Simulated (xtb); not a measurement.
C4H8, triplet, at a GFN2-xTB geometry (a higher spin typed on purpose: for a closed-shell molecule this is an excited state).

xtb was given this input:
```
$ xtb mol.xyz --gfn 2 --uhf 2 --vipea --json

# file mol.xyz
12

C     -1.15624507    -0.87916860    -0.04051442
C     -0.01256111     0.08350426     0.01189816
C      1.36521109    -0.48911726    -0.09391931
C     -0.22788925     1.49221281     0.14524560
H     -1.01654276    -1.68594538     0.68395579
H     -1.22938198    -1.34750214    -1.02810732
H     -2.09715668    -0.37703551     0.16949563
H      1.59582270    -1.11669389     0.77353669
H      2.11067560     0.29966423    -0.15358709
H      1.45354928    -1.12579148    -0.97865012
H     -0.35123030     2.13528041    -0.71439919
H     -0.27682982     1.97343663     1.11149528
```

### Question
What does this run give for the vertical ionisation energy (with the method's empirical shift), vertical electron affinity (with the method's empirical shift)?

### Answer

```json
{
  "vertical ionisation energy (with the method's empirical shift)": "6.29 eV",
  "vertical electron affinity (with the method's empirical shift)": "-0.58 eV"
}
```
